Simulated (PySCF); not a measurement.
Compound: C3HF2N2 (charge -1).
SMILES with atom numbers: `[F:1][c:2]1[cH:3][n:4][c:5]([F:6])[n-:7]1`

Geometry (GFN2-xTB, Å), atoms numbered from 1 in this order:
```xyz
8
C3HF2N2 angstrom
F     -1.907   -1.362    0.059
C     -0.775   -0.595    0.024
C     -0.698    0.770    0.000
N      0.628    1.105   -0.034
C      1.214   -0.076   -0.028
F      2.567   -0.185   -0.054
N      0.452   -1.161    0.005
H     -1.473    1.514    0.004
```

NICS is the negative of the GIAO shielding at a point without a nucleus: at the ring centre (0) and 1 Å above and below it (1); zz is the component along the ring normal. Level: GIAO PBE0/pcSseg-1 (PySCF, non-relativistic, gas phase) on the GFN2-xTB geometry, one conformer.

Ring bond lengths (Å), with Mayer bond orders in brackets: C2–C3 1.367 (1.50), C3–N4 1.368 (1.28), N4–C5 1.319 (1.59), C5–N7 1.326 (1.48), N7–C2 1.352 (1.39).

Task: Give the NICS values of each ring in ppm.

Result: 
| ring | type | NICS(0) | NICS(1), two faces | NICS(1)zz, two faces | rms pucker (Å) | centre to ring atoms, mean (Å) |
| --- | --- | --- | --- | --- | --- | --- |
| C2–C3–N4–C5–N7 | 5-membered ring with 2 N; formal bonds all aromatic | -14.8 | -10.4 / -10.4 | -27.6 / -27.6 | 0.00 | 1.14 |

Task: What can be read from them?

Result: 
- C2–C3–N4–C5–N7: mean NICS(1)zz -27.6 ppm, shielded. For a flat ring without four-coordinate atoms the NICS criterion counts such a value as aromatic.

Task: How equal are the bonds by HOMA? HOMA = 1 − mean of α(R − Ropt)² over the ring bonds, with Krygowski's 1993 parameters (CC: Ropt 1.388 Å, α 257.7 Å⁻²; CN: Ropt 1.334 Å, α 93.52 Å⁻²).

Result: 
- C2–C3–N4–C5–N7: HOMA 0.95; the largest term is that of C2–C3, α(R − Ropt)² = 0.11. The geometric and the magnetic index point the same way.

Task: At the second NICS(1) probe listed for ring C2–C3–N4–C5–N7, 1 Å off the ring, what do the in-plane components average?

Result: The isotropic value is a third of the trace: (3 × -10.4 − (-27.6))/2 = -1.8 ppm.

Task: How shielded are the nuclei of the rings and their hydrogens (means over atoms taken as equivalent)?

Result: 
| atoms | environment | σ isotropic (ppm) | principal values of the symmetric part, first atom (ppm) |
| --- | --- | --- | --- |
| C2 | aromatic C–F carbon | 25.5 | -23.7, 47.8, 52.6 |
| C3 | aromatic CH next to a ring nitrogen | 91.3 | 48.4, 94.9, 130.6 |
| N4 | ring nitrogen | 27.6 | -142.6, 24.0, 201.4 |
| C5 | aromatic C–F carbon | 26.8 | -41.0, 46.2, 75.2 |
| N7 | two-coordinate ring nitrogen | 37.3 | -106.0, 24.4, 193.5 |
| H8 | aromatic hydrogen | 26.20 | 23.6, 26.1, 28.9 |

Timing: the PBE0/pcSseg-1 NMR shielding run behind this (8 atoms in its input) took 10 s of wall time on one thread of Arm Neoverse V1, with a peak memory of 0.61 GiB. The host was shared with other jobs, which can slow a run.
